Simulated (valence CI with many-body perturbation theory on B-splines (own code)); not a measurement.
**Forbidden lines of Og¹¹³⁺**

Level of theory: relativistic CI+MBPT: three valence electrons over a frozen Dirac-Fock core [He], a basis of 11 s, 11 p, 9 d, 7 f, 5 g, 2 h, 1 i functions for each j, with the one-electron correlation potential Σ1, the two-electron term Σ2, the three-electron term Σ3, Breit, model QED; selected CI, second order for the rest (own B-spline code, finite nucleus).

No measured spectrum was set against this ion. As an estimate, large intervals hold to a few tenths of a per cent, small ones and those within an open d or f shell to about a per cent. The start configuration was taken from a lighter ion of the sequence.

Lines 1 to 50 of 61 in falling wavelength, among levels below 52852 eV, chosen from the decays that carry over 1 % of a level's rate. Wavelengths and rates use the calculated energies. Electric multipoles are in the length gauge, E1 and E2 with the static RPA response of the core. Weak lines are less certain than strong ones. Lines between different terms over intervals too small for the method are left out, as are lines whose strength nearly cancels.

Levels are named by their leading jj configuration (3d3/2^4 stands for four electrons in 3d with j = 3/2), which in mixed levels can hold well under half, so a name can repeat and another be missing. Letters in brackets count levels of one name in rising energy.

```tsv
λ vac (nm)	Upper	Lower	Type	A (s⁻¹)	Branch %
0.08689	(2p1/2^2 4f5/2) J=5/2	(2p1/2^2 3p1/2) J=1/2	E2	3.66e+13	1.4
0.08674	(2s^2 4f5/2) J=5/2	(2s^2 3p1/2) J=1/2	E2	3.16e+13	1.2
0.08669	(2s 2p1/2 4f5/2) J=5/2 [a]	(2s 2p1/2 3p1/2) J=1/2 [a]	E2	3.10e+13	1.2
0.08661	(2s 2p1/2 4f5/2) J=7/2	(2s 2p1/2 3p1/2) J=3/2	E2	3.72e+13	1.4
0.08092	(2s 2p1/2 2p3/2) J=3/2 [a]	(2s 2p1/2^2) J=1/2	M1	1.53e+13	52.9
0.08078	(2s 2p1/2 2p3/2) J=5/2	(2s 2p1/2^2) J=1/2	E2	8.25e+11	76.9
0.07975	(2s^2 2p3/2) J=3/2	(2s^2 2p1/2) J=1/2	M1	1.28e+13	21.3
0.07975	(2s^2 2p3/2) J=3/2	(2s^2 2p1/2) J=1/2	E2	1.04e+12	1.7
0.07958	(2s 2p3/2^2) J=5/2	(2s 2p1/2 2p3/2) J=5/2	M1	1.25e+13	2.0
0.07945	(2s 2p3/2^2) J=5/2	(2s 2p1/2 2p3/2) J=3/2 [a]	M1	9.86e+12	1.6
0.07874	(2s 2p1/2 2p3/2) J=5/2	(2s^2 2p1/2) J=1/2	M2	2.46e+11	23.0
0.05861	(2s 2p1/2 3p1/2) J=1/2 [a]	(2s 2p1/2 2p3/2) J=3/2 [a]	E2	2.64e+13	1.3
0.05849	(2s^2 3p1/2) J=1/2	(2s^2 2p3/2) J=3/2	E2	3.05e+13	5.2
0.05849	(2s^2 3p1/2) J=1/2	(2s^2 2p3/2) J=3/2	M1	8.30e+12	1.4
0.04847	(2s 2p1/2 3p3/2) J=3/2 [a]	(2s 2p1/2 2p3/2) J=3/2 [b]	E2	6.47e+12	1.5
0.04842	(2s 2p1/2 3p3/2) J=5/2	(2s 2p1/2 2p3/2) J=3/2 [b]	E2	6.64e+12	1.8
0.04840	(2s 2p1/2 3p3/2) J=3/2 [b]	(2s 2p1/2 2p3/2) J=1/2	E2	9.66e+12	1.4
0.04835	(2p1/2^2 3p3/2) J=3/2	(2p1/2^2 2p3/2) J=3/2	E2	2.56e+13	2.3
0.04809	(2s 2p1/2 3p3/2) J=5/2	(2s 2p1/2 2p3/2) J=5/2	E2	1.47e+13	4.1
0.04809	(2s 2p1/2 3p3/2) J=3/2 [a]	(2s 2p1/2 2p3/2) J=3/2 [a]	E2	1.84e+13	4.1
0.04806	(2s 2p1/2 3p3/2) J=3/2 [b]	(2s 2p1/2 2p3/2) J=5/2	E2	1.36e+13	2.0
0.04806	(2s^2 3p3/2) J=3/2	(2s^2 2p3/2) J=3/2	E2	2.63e+13	5.3
0.03538	(2s 2p1/2 4p3/2) J=3/2 [a]	(2s 2p1/2 2p3/2) J=3/2 [a]	E2	7.17e+12	1.3
0.03538	(2s 2p1/2 4p3/2) J=5/2	(2s 2p1/2 2p3/2) J=5/2	E2	5.80e+12	2.0
0.03535	(2s^2 4p3/2) J=3/2	(2s^2 2p3/2) J=3/2	E2	1.02e+13	3.0
0.03512	(2p1/2^2 4f5/2) J=5/2	(2p1/2^2 2p3/2) J=3/2	E2	2.81e+13	1.1
0.03500	(2s 2p1/2 4f7/2) J=7/2 [a]	(2s 2p1/2 2p3/2) J=3/2 [b]	E2	3.10e+13	1.3
0.03497	(2s 2p1/2 4f7/2) J=5/2	(2s 2p1/2 2p3/2) J=1/2	E2	7.61e+13	3.1
0.03496	(2s 2p1/2 4f7/2) J=7/2 [b]	(2s 2p1/2 2p3/2) J=3/2 [b]	E2	6.43e+13	2.6
0.03496	(2p1/2^2 4f7/2) J=7/2	(2p1/2^2 2p3/2) J=3/2	E2	1.14e+14	4.7
0.03493	(2s^2 4f5/2) J=5/2	(2s^2 2p3/2) J=3/2	E2	2.85e+13	1.1
0.03480	(2s 2p1/2 4f7/2) J=7/2 [a]	(2s 2p1/2 2p3/2) J=3/2 [a]	E2	8.39e+13	3.4
0.03480	(2s 2p1/2 4f7/2) J=9/2	(2s 2p1/2 2p3/2) J=5/2	E2	1.15e+14	4.7
0.03479	(2s 2p1/2 4f7/2) J=7/2 [b]	(2s 2p1/2 2p3/2) J=5/2	E2	2.63e+13	1.1
0.03477	(2s^2 4f7/2) J=7/2	(2s^2 2p3/2) J=3/2	E2	1.15e+14	4.7
0.03016	(2s 2p1/2 3p3/2) J=3/2 [a]	(2s 2p1/2^2) J=1/2	E2	7.91e+12	1.8
0.03016	(2s 2p1/2 3p3/2) J=3/2 [a]	(2s 2p1/2^2) J=1/2	M1	6.31e+12	1.4
0.03015	(2s 2p1/2 3p3/2) J=5/2	(2s 2p1/2^2) J=1/2	E2	2.41e+13	6.7
0.02999	(2s^2 3p3/2) J=3/2	(2s^2 2p1/2) J=1/2	E2	3.32e+13	6.8
0.02999	(2s^2 3p3/2) J=3/2	(2s^2 2p1/2) J=1/2	M1	8.02e+12	1.6
0.02982	(2s 2p1/2 3d3/2) J=3/2 [a]	(2s^2 2p1/2) J=1/2	E2	9.42e+13	2.1
0.02980	(2s 2p1/2 3d3/2) J=5/2	(2s^2 2p1/2) J=1/2	E2	2.61e+14	11.3
0.02978	(2p1/2^2 3d3/2) J=3/2	(2s 2p1/2^2) J=1/2	E2	3.24e+14	11.2
0.02917	(2s 2p1/2 3d5/2) J=5/2 [b]	(2s^2 2p1/2) J=1/2	E2	3.48e+14	3.1
0.02917	(2s 2p1/2 3d5/2) J=3/2	(2s^2 2p1/2) J=1/2	E2	4.07e+14	3.7
0.02917	(2p1/2^2 3d5/2) J=5/2	(2s 2p1/2^2) J=1/2	E2	3.17e+14	2.9
0.02462	(2s 2p1/2 4p3/2) J=3/2 [a]	(2s 2p1/2^2) J=1/2	E2	6.12e+12	1.1
0.02460	(2s 2p1/2 4p3/2) J=5/2	(2s 2p1/2^2) J=1/2	E2	1.20e+13	4.2
0.02449	(2s^2 4p3/2) J=3/2	(2s^2 2p1/2) J=1/2	E2	1.55e+13	4.6
0.02449	(2s^2 4p3/2) J=3/2	(2s^2 2p1/2) J=1/2	M1	3.83e+12	1.1
```

Time and hardware: the run behind this took 1.8 min (wall time) on one thread of Arm Neoverse V1. The host was shared, so the time is rough.
